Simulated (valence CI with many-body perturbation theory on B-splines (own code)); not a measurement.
Ts44+: what each term of the Hamiltonian does

Calculated by relativistic CI+MBPT: five valence electrons over a frozen Dirac-Fock core [Xe] 4f14, radial functions for each j: 7 s, 7 p, 8 d, 6 f, 4 g, 1 h, with the one-electron correlation potential Σ1, the two-electron term Σ2, the three-electron term Σ3, Breit, model QED; selected CI, second order for the rest (own B-spline code, finite nucleus).

No measured spectrum was set against this ion. As an estimate, large intervals hold to a few tenths of a per cent, small ones and those within an open d or f shell to about a per cent. The list stops below the first excitations out of the core. Only levels of the ground parity were solved; by the run's estimate the other parity begins above the list, which can be wrong where configurations are misplaced. The start configuration was taken from a lighter ion of the sequence.

Each rung adds one term. CI alone is the Dirac-Coulomb CI over the frozen core; QED comes last and gives the full result, which names the levels. Energies are above (5d3/2^4 5d5/2) J=5/2 on the same rung, in eV.

Levels are named by their leading jj configuration (3d3/2^4 stands for four electrons in 3d with j = 3/2), which in mixed levels can hold well under half, so a name can repeat and another be missing. Letters in brackets count levels of one name in rising energy.

| Level | CI alone |
| --- | --- |
| (5d3/2^3 5d5/2^2) J=5/2 [a] | 46.83 |
| (5d3/2^3 5d5/2^2) J=7/2 [a] | 51.07 |
| (5d3/2^3 5d5/2^2) J=3/2 [a] | 51.47 |
| (5d3/2^3 5d5/2^2) J=11/2 | 52.33 |
| (5d3/2^3 5d5/2^2) J=9/2 | 53.92 |
| (5d3/2^3 5d5/2^2) J=5/2 [b] | 55.05 |
| (5d3/2^3 5d5/2^2) J=7/2 [b] | 56.59 |
| (5d3/2^3 5d5/2^2) J=1/2 | 56.57 |
| (5d3/2^3 5d5/2^2) J=3/2 [b] | 62.85 |
| (5d3/2^2 5d5/2^3) J=5/2 [a] | 97.20 |
| (5d3/2^2 5d5/2^3) J=7/2 [a] | 100.78 |
| (5d3/2^2 5d5/2^3) J=11/2 | 101.66 |
| (5d3/2^2 5d5/2^3) J=9/2 [a] | 102.01 |
| (5d3/2^2 5d5/2^3) J=1/2 [a] | 103.00 |
| (5d3/2^2 5d5/2^3) J=13/2 | 104.12 |
| (5d3/2^2 5d5/2^3) J=3/2 [a] | 103.64 |

Problem. What do these energies become with core correlation, Breit and QED?

Solution. (5d3/2^3 5d5/2^2) J=5/2 [a] 47.00 (+0.174); (5d3/2^3 5d5/2^2) J=7/2 [a] 50.95 (-0.120); (5d3/2^3 5d5/2^2) J=3/2 [a] 51.54 (+0.069); (5d3/2^3 5d5/2^2) J=11/2 51.98 (-0.356); (5d3/2^3 5d5/2^2) J=9/2 53.58 (-0.334); (5d3/2^3 5d5/2^2) J=5/2 [b] 54.84 (-0.201); (5d3/2^3 5d5/2^2) J=7/2 [b] 56.22 (-0.365); (5d3/2^3 5d5/2^2) J=1/2 56.42 (-0.155); (5d3/2^3 5d5/2^2) J=3/2 [b] 62.70 (-0.146); (5d3/2^2 5d5/2^3) J=5/2 [a] 97.47 (+0.267); (5d3/2^2 5d5/2^3) J=7/2 [a] 100.75 (-0.034); (5d3/2^2 5d5/2^3) J=11/2 101.41 (-0.257); (5d3/2^2 5d5/2^3) J=9/2 [a] 101.83 (-0.179); (5d3/2^2 5d5/2^3) J=1/2 [a] 103.05 (+0.051); (5d3/2^2 5d5/2^3) J=13/2 103.62 (-0.492); (5d3/2^2 5d5/2^3) J=3/2 [a] 103.90 (+0.258).

Problem. How does the ionisation energy move along the ladder, and which term matters most?

Solution. CI alone 1709.9, + Σ1 1712.3, + Σ2 1715.0, + Σ3 1715.0, + Breit 1714.0, + QED 1714.1 eV. The largest step is Σ2, 2.8 eV.

Timing: the calculation behind this took 4.5 min of wall time on one thread of Arm Neoverse V2. The host was shared, so the time is rough.
